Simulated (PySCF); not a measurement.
**Worked example for `C=C/C(C)=N\NC` (C5H10N2): deprotonation at atom N6**

Atom numbers as in the mapped SMILES `[CH2:1]=[CH:2]/[C:3]([CH3:4])=[N:5]\[NH:6][CH3:7]`.

Computed at B3LYP-D3(BJ)/ma-def2-SVP // GFN2-xTB with PySCF (density fitting, grid level 2). The prefix ma- adds one diffuse s and one diffuse p function on all atoms but H. Thermal corrections: GFN2-xTB frequencies, unscaled, ideal gas at 298.15 K and 1 bar, quasi-RRHO entropy.

Step: `C=C/C(C)=N\NC` → `C=CC(C)=N[N-]C` + H⁺.

```
       species  charge  multiplicity       E / Eh
 C=C/C(C)=N\NC       0             1  -305.802968
C=CC(C)=N[N-]C      -1             1  -305.218098
```

Thermal terms, products less reactant: Δ(H − E) = -32.54 kJ/mol, Δ(G − E) = -64.29 kJ/mol (the bare proton has no electronic energy, H = 5/2 RT). 1 Eh = 2625.50 kJ/mol.

Task: What are ΔE, ΔH and ΔG of this step?

Result: ΔE = 0.584870 Eh = 1535.58 kJ/mol; ΔH = 1503.0 kJ/mol; ΔG = 1471.3 kJ/mol, all in the gas phase at 298.15 K and 1 bar. The digits show the arithmetic; the method itself can be off by 10 kJ/mol or more.

Note: ma-def2-SVP is a small basis, whose errors can reach tens of kJ/mol.

Time and hardware: 3 timed runs behind this (inputs of 16 to 17 atoms) took 21 s to 7 min of wall time each, on one thread of AMD EPYC 7571. The hosts were shared, so the times are rough.
